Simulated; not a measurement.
Reactions of C$_{2}$H$_{7}$ClSi$_{2}$, SMILES `C=C(Cl)[SiH2][SiH3]`.

Computed with an electronic-structure code on PBE0-D4/def2-TZVP structures; ΔE is electronic, products minus reactants. CCSD(T)/CBS adds triple-zeta CCSD(T) − MP2 to the extrapolated MP2 energy (def2 sets, frozen cores). This one scheme is used for every species, atoms too. Functionals use def2-TZVPP. B3LYP here is the variant with VWN-RPA as its local correlation; programs differ in this. Open shells (•) are unrestricted, without spin–orbit coupling. Spin–orbit coupling would lower the free atoms: a little for C, Cl, Si. One conformer a species, not always the lowest.

```tsv
reaction	B3LYP-D4 (kJ/mol)	CCSD(T)/CBS(def2) (kJ/mol)
`C=C(Cl)[SiH2][SiH3]` + H₂O → `O[SiH2][SiH3]` + `C=CCl`	-74	-69
`C=C(Cl)[SiH2][SiH3]` + `OB(S)S` → `OB(S)[SiH2][SiH3]` + `C=C(S)Cl`	117	120
`C=C(Cl)[SiH2][SiH3]` → `[SiH3]C1(Cl)C[SiH2]1`	54	42
`C=C(Cl)[SiH2][SiH3]` + CH₃OH → `C=C(Cl)OC` + disilane	44	54
`C=C(Cl)[SiH2][SiH3]` → 2 C• + Cl• + 7 H• + 2 Si•	4037	4040
`C=C(Cl)[SiH2][SiH3]` → `ClC1C[SiH2][SiH2]1`	-8	-23
`C=C(Cl)[SiH2][SiH3]` + `BNC` → `BN(C)[SiH2][SiH3]` + `C=CCl`	-28	-31
`C=C(Cl)[SiH2][SiH3]` + HCl → `[SiH3][SiH2]Cl` + `C=CCl`	-87	-86
`C=C(Cl)[SiH2][SiH3]` + silanol → `[SiH3]O[SiH2][SiH3]` + `C=CCl`	-97	-93
`C=C(Cl)[SiH2][SiH3]` + NH₃ → `C=C(N)[SiH2][SiH3]` + HCl	-6	-1
```

Largest T1 diagnostic: 0.014, for `OB(S)[SiH2][SiH3]`.

Wall-clock times of runs on species here (2 to 15 atoms): PBE0-D4/def2-TZVPP single point (20 runs), 0.2 to 4.9 s each; PBE0-D4/def2-TZVP vibrational analysis (15 runs), 0.8 s to 4.5 min each. They ran on 2 to 4 threads of various AMD EPYC, Arm Neoverse and Intel Xeon processors (where recorded). Some hosts were shared, so the times are rough. The program was a development build.
